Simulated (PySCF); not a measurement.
**A single-point calculation**

[Tb(CO)]3+ (singlet in the valence; each metal's 4f electrons, 8 of them, lie in its core potential, out of spins and levels). PySCF 2.14.0, RKS PBE0, Tb lcecp-1-SVP with ECP54, C def2-SVP, O def2-SVP; non-relativistic Hamiltonian with scalar-relativistic core potentials where named; density fitting; no spin-orbit coupling. Purpose: finer grid at the relaxed geometry.

```python
mol = gto.M(atom='''
Tb     0.00000    -0.00000    -0.57401
C      0.00000     0.00000     1.99925
O      0.00000    -0.00000     3.11026''',
    basis={'Tb': 'lcecp-1-SVP', 'C': 'def2-SVP', 'O': 'def2-SVP'},
    ecp={'Tb': 'lcecp-1-SVP'},
    charge=3, spin=0)
mf = dft.RKS(mol, xc='PBE0')
mf.grids.atom_grid = (75, 302)  # f atoms: unpruned, at least (60, 302)
mf = mf.density_fit()  # fitting sets: Tb AutoAux, C def2-universal-JKFIT, O def2-universal-JKFIT
mf.conv_tol = 1e-09; mf.max_cycle = 55
mf.kernel(dm0)  # dm0: converged density of the relaxed state
mf.nuc_grad_method().kernel()
```

Run from Python with OMP_NUM_THREADS=2; the lines above give its settings. Where DIIS fails, smearing, a level shift and second-order steps follow.
It took 2.6 s on 2 threads of Arm Neoverse V1 (shared host), with gradient, populations and further properties, from an already converged density.

(1) Where do the frontier levels lie, over both spins?

(2) What are the Mulliken charges and spins?

(3) What forces act on the atoms (eV/Å)?

An lcecp potential fixes the number of 4f electrons, so in runs with it no electron can move into or out of that shell.

Results:

(1) HOMO -28.87 eV, LUMO -21.42 eV. The 4f levels lie in the core potential and are missing.

(2) 
| atom | charge (e) | spin (e) |
| --- | --- | --- |
| Tb1 | 2.645 | 0.000 |
| C2 | 0.056 | 0.000 |
| O3 | 0.299 | 0.000 |
The spin of the 4f electrons in the core isn't counted.

(3) 
```
Tb  0.00 0.00 0.00
C   0.00 0.00 0.00
O   0.00 0.00 0.00
```
Forces carry noise of the integration grid, about 0.01 to 0.03 eV/Å.
